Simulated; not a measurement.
Isolated molecules relaxed with PBE0-D4/def2-TZVP; ΔE leaves out vibrations. CCSD(T)/CBS adds triple-zeta CCSD(T) − MP2 to the extrapolated MP2 energy (def2 sets, frozen cores). DFT in def2-TZVPP. B3LYP here is the variant with VWN-RPA as its local correlation; programs differ in this. HSE06 is defined as in plane-wave codes. One conformer a species, not always the lowest.

`OB[Si](F)(F)Cl` + `CSC=N` → `CSC(=N)BO` + `F[SiH](F)Cl`  (formal exchange of groups at a B–Si bond)

`OB[Si](F)(F)Cl`:

Cartesian coordinates in Å:
```
O -1.259 1.140 -0.741
B -0.861 -0.056 -0.276
Si 0.986 -0.196 0.523
F 0.958 -0.979 1.903
F 1.671 1.201 0.820
Cl 2.215 -1.227 -0.738
H -2.138 1.138 -1.134
H -1.573 -1.021 -0.358
```

`CSC=N`:

Z-matrix (Å, degrees):
```
C
S 1 1.793
H 1 1.090 2 106.6
H 1 1.089 2 110.2 3 -119.7
H 1 1.089 2 110.2 3 119.7
C 2 1.737 1 100.4 3 179.8
N 6 1.265 2 123.6 1 -0.0
H 6 1.096 2 111.0 1 180.0
H 7 1.017 6 110.8 2 -180.0
```

`CSC(=N)BO`:

Z-matrix (Å, degrees):
```
C
S 1 1.800
H 1 1.090 2 105.2
H 1 1.088 2 111.7 3 118.0
H 1 1.089 2 111.6 3 -117.9
C 2 1.749 1 104.8 3 179.9
B 6 1.602 2 124.9 1 0.1
N 6 1.277 2 122.0 1 -179.9
O 7 1.335 6 114.4 2 -180.0
H 7 1.193 6 126.0 2 0.1
H 8 1.020 6 114.7 2 -0.0
H 9 0.978 7 107.1 6 0.0
```

`F[SiH](F)Cl`:

```xyz
5

F     0.780    1.201   -0.692
Si    0.064   -0.051   -0.055
F    -0.984   -0.586   -1.103
Cl   -0.912    0.529    1.614
H     1.052   -1.093    0.236
```

```json
{"level": "B3LYP-D4", "ΔE (kJ/mol)": "-31.2"}
{"level": "HSE06-D4", "ΔE (kJ/mol)": "-30.6"}
```

Q: What does CCSD(T)/CBS give? (Best estimate.)

A: the program gave: -37.7 kJ/mol. The listed levels differ from it by 6.5, 7.1 kJ/mol.

Largest T1 diagnostic among the species: 0.015.

Leaving LDA and LC-ωPBE aside and taking each functional with its dispersion term where it has one, the values, not all of them listed here, spread over 7.5 kJ/mol, from r2SCAN-D4 to revPBE-D4. LDA lies −12.1 kJ/mol from PBE without D4. In def2-TZVPP, CCSD(T) changes the Hartree–Fock value by −10.7 kJ/mol (the triples alone add −3.1 kJ/mol) and MP2 changes it by −15.3 kJ/mol.

CCSD(T)/CBS has its own doubt, a few kJ/mol and more with outer-core shells, so smaller differences from it don't rank the levels.

Wall-clock times of runs on species here (5 to 12 atoms): revPBE-D4/def2-TZVPP single point (4 runs), 1.9 to 2.5 s each on 2 to 4 threads; PBE-D4/def2-TZVPP single point (4 runs), 2.2 to 2.9 s each on 2 to 4 threads; HSE06-D4/def2-TZVPP single point, 3.8 s on 2 threads; r2SCAN-D4/def2-TZVPP single point (4 runs), 4.2 to 7 s each on 2 to 4 threads; PBE0-D4/def2-TZVP relaxation (4 runs), 23 to 45 s each on 2 to 4 threads; PBE0-D4/def2-TZVP vibrational analysis (4 runs), 52 s to 3.8 min each on 2 to 4 threads. They ran on Arm Neoverse V2 or Intel Xeon Platinum 8375C (where recorded). Some hosts were shared, and the program was a development build.
